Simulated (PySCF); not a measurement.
H3P2, doublet, at a GFN2-xTB geometry; CASSCF(7,5)/cc-pVDZ (PySCF).

A correct input:

PySCF was given this input:
```python
from pyscf import gto, scf, mcscf
import numpy

mol = gto.M(
    atom='''
P     0.913662   -0.423378    0.454129
P    -0.840740    0.324072   -0.485073
H     1.709964    0.586805   -0.097796
H    -1.077500    1.407410    0.363085
H    -1.726302   -0.504621    0.198861
''',
    basis='cc-pvdz',
    charge=0,
    spin=1,
    verbose=4,
)

mf = scf.ROHF(mol)
mf.kernel()
mc = mcscf.CASSCF(mf, 5, 7)
mc.fix_spin_(ss=0.75)
mc.kernel()
occ = numpy.linalg.eigvalsh(mc.fcisolver.make_rdm1(mc.ci, mc.ncas, mc.nelecas))[::-1]
ss = mc.fcisolver.spin_square(mc.ci, mc.ncas, mc.nelecas)[0]
print('natural occupations', occ.round(4), ' <S^2>', round(ss, 4))
```

It converges to -683.20525 Eh.

Edit:
```diff
 mf.kernel()
-mc = mcscf.CASSCF(mf, 5, 7)
+mc = mcscf.CASSCF(mf, 5, 8)
 mc.fix_spin_(ss=0.75)
```

Question: Predict the outcome of the edited job.

Answer: The active electrons leave an odd number for the core. The run stops with an error: `AssertionError`.

Edit:
```diff
 mf.kernel()
-mc = mcscf.CASSCF(mf, 5, 7)
+mc = mcscf.CASSCF(mf, 7, 5)
 mc.fix_spin_(ss=0.75)
```

Question: What happens when this is run?

Answer: The numbers of orbitals and electrons are swapped; PySCF takes orbitals first. The run ends without an error, but with the wrong result: -683.22917 Eh against -683.20525 Eh for the correct input (-15.01 kcal/mol).

Edit:
```diff
 mc.fix_spin_(ss=0.75)
+mc.max_cycle_macro = 1
 mc.kernel()
```

Question: What does the program do after this edit?

Answer: max_cycle_macro is too small. The run doesn't converge: `1-step CASSCF not converged,   1 macro ( 21 JK   4 micro) steps`.
